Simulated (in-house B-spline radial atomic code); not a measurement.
# How G0W0 and RPA depend on the start: Mc3+

Configuration [Rn] 5f14 6d10 7s2. Computed with an all-electron radial atomic-structure program (B-spline basis): all electrons, scalar-relativistic (spin-free one-electron X2C), finite nucleus, each spin shell either full or empty, empty states to l = 9 with an (l + 1/2)⁻⁴ tail; G0W0 by contour deformation at full frequency.

The configuration is carried over from the isoelectronic series.

Without the two-electron picture change, the correlation of inner shells comes somewhat too large for so heavy an element.

```csv
start,mean-field 7s (eV),G0W0 (eV),QP weight,RPA correlation (Eh)
Hartree-Fock,-46.85,-48.70,0.972,-10.585
LDA VWN5,-43.29,-49.01,0.955,-11.182
PBE,-42.92,?,?,?
PBE0,-44.20,-48.85,0.961,-11.017
r2SCAN,-43.30,-48.91,0.958,-11.068
HSE06,-43.77,-48.87,0.959,-11.029
B3LYP (VWN-RPA),-44.03,?,?,?
SCAN,-43.01,-48.93,0.957,-11.103
TPSS,-42.87,-48.94,0.955,-11.155
BHandHLYP,-45.36,-48.84,0.965,-10.866
CAM-B3LYP,-45.64,-48.94,0.964,-10.992
LC-wPBE,-46.86,-48.84,0.968,-11.011
wB97X,-46.43,-48.81,0.968,-10.97
PBEsol,-42.99,-48.96,0.955,-11.179
BLYP,-42.82,-49.04,0.954,-11.178
r2SCAN0,-44.50,-48.84,0.963,-10.942
LDA exchange-only,-41.81,-49.12,0.953,-11.181
```

(1) What G0W0 level, weight and RPA correlation energy follow from the B3LYP (VWN-RPA) start?

(2) What G0W0 level, weight and RPA correlation energy follow from the PBE start?

(3) How much of the dependence on the start does G0W0 remove?

Answers

(1) G0W0 level -48.95 eV, weight 0.959, RPA correlation -11.05 hartree.

(2) G0W0 level -48.95 eV, weight 0.955, RPA correlation -11.177 hartree.

(3) The mean-field levels span 5.05 eV and the G0W0 levels 0.425 eV.

Time and hardware: 14 timed runs behind this took 30 to 42 s of wall time each (median 37 s), on one thread of Arm Neoverse N1. The hosts were shared with other jobs.
